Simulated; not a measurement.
## What each rung costs, and what it gives

Saddle point of C₂H₁₁AsSi, closed shell (C₂H₈Si (C[SiH2]C) + AsH₃ → CH₇AsSi ([CH3][SiH2][AsH2]) + CH₄; bonds formed: Si1–As7, C2–H6; bonds broken: Si1–C2, H6–As7), PBE0-D4/def2-TZVP structure:

```json
{"atom": "Si1", "x (Å)": "-0.7081", "y (Å)": "-0.2222", "z (Å)": "-0.6189"}
{"atom": "C2", "x (Å)": "0.8268", "y (Å)": "-1.4847", "z (Å)": "0.2512"}
{"atom": "H3", "x (Å)": "-0.5512", "y (Å)": "-1.1858", "z (Å)": "-1.7743"}
{"atom": "H4", "x (Å)": "-2.0766", "y (Å)": "-0.5200", "z (Å)": "-0.1359"}
{"atom": "C5", "x (Å)": "-0.2139", "y (Å)": "1.4042", "z (Å)": "-1.3812"}
{"atom": "H6", "x (Å)": "0.2223", "y (Å)": "-0.4386", "z (Å)": "0.7813"}
{"atom": "As7", "x (Å)": "-0.6246", "y (Å)": "1.1322", "z (Å)": "1.8295"}
{"atom": "H8", "x (Å)": "0.2703", "y (Å)": "-2.4119", "z (Å)": "0.1240"}
{"atom": "H9", "x (Å)": "1.3518", "y (Å)": "-1.5077", "z (Å)": "1.2118"}
{"atom": "H10", "x (Å)": "1.5490", "y (Å)": "-1.3291", "z (Å)": "-0.5490"}
{"atom": "H11", "x (Å)": "0.8532", "y (Å)": "1.5777", "z (Å)": "-1.2148"}
{"atom": "H12", "x (Å)": "-0.7605", "y (Å)": "2.2420", "z (Å)": "-0.9475"}
{"atom": "H13", "x (Å)": "-0.3830", "y (Å)": "1.3628", "z (Å)": "-2.4613"}
{"atom": "H14", "x (Å)": "-0.6181", "y (Å)": "-0.0218", "z (Å)": "2.8301"}
{"atom": "H15", "x (Å)": "0.8626", "y (Å)": "1.4030", "z (Å)": "2.0551"}
```

Barriers are electronic and count from the start structure reached by relaxing down the imaginary mode.

Program: an electronic-structure code. Basis: as named in each row. Cores are frozen in the correlated methods. Filled d shells of the heavier atoms are correlated. The def2 sets are not built for correlating such inner shells, so the correlated values are less sure here. B3LYP uses VWN-RPA correlation. Extrapolation: Hartree–Fock as exp(−7.88 √X), correlation as X^−2.97.

Times are rough, for one single point on 8 threads of a shared host (Arm Neoverse V2).

The estimate by CCSD(T) at an estimated basis limit (MP2 extrapolated from triple and quadruple zeta, plus CCSD(T) − MP2 in triple zeta) is 276.1 kJ/mol.

| method | basis | time (s) | barrier (kJ/mol) | method less estimate |
| --- | --- | --- | --- | --- |
| HF | STO-3G | under 1 | 635.6 | 359.5 |
| PBE-D4 | STO-3G | under 1 | 449.6 | 173.5 |
| SPW92 | def2-SVP | under 1 | 217.3 | -58.8 |
| B3LYP-D4 | 6-31G | under 1 | 308.8 | 32.7 |
| PBE-D4 | def2-SVP | under 1 | 244.0 | -32.1 |
| PBE0-D4 | def2-SVP | 1 | 265.8 | -10.3 |
| SPW92 | def2-TZVPP | 1 | 210.2 | -65.9 |
| BLYP-D4 | def2-TZVPP | 2 | 259.6 | -16.5 |
| PBE-D4 | def2-TZVPP | 2 | 235.4 | -40.7 |
| BHLYP-D4 | def2-TZVPP | 3 | 299.1 | 23.0 |
| B3LYP-D4 | def2-TZVPP | 3 | 274.8 | -1.3 |
| PBE0-D4 | def2-TZVPP | 3 | 255.4 | -20.7 |
| CAM-B3LYP-D4 | def2-TZVPP | 3 | 291.0 | 14.9 |
| wB97M-V | def2-SVP | 4 | 290.1 | 14.0 |
| r2SCAN-D4 | def2-TZVPP | 4 | 252.5 | -23.6 |
| r2SCAN0-D4 | def2-TZVPP | 4 | 265.5 | -10.6 |
| RPA on PBE | def2-TZVPP | 6 | 286.9 | 10.8 |
| B2PLYP | def2-TZVPP | 6 | 284.1 | 8.0 |
| PBE-QIDH | def2-TZVPP | 6 | 272.2 | -3.9 |
| wB97X-V | def2-TZVPP | 7 | 288.9 | 12.8 |
| wB97M-V | def2-TZVPP | 8 | 280.5 | 4.4 |
| B97M-V | def2-TZVPP | 9 | 276.2 | 0.1 |
| CCSD(T) | def2-SVP | 10 | 312.9 | 36.8 |
| MP2 | def2-QZVPP | 30 | 268.3 | -7.8 |
| CCSD(T) | def2-TZVPP | 290 | 284.6 | 8.5 |

All methods are single points on the PBE0-D4 structures.

No T1 diagnostic of these runs exceeds 0.012.

Labels in which every atom is bracketed show which atoms are joined, not bond orders.
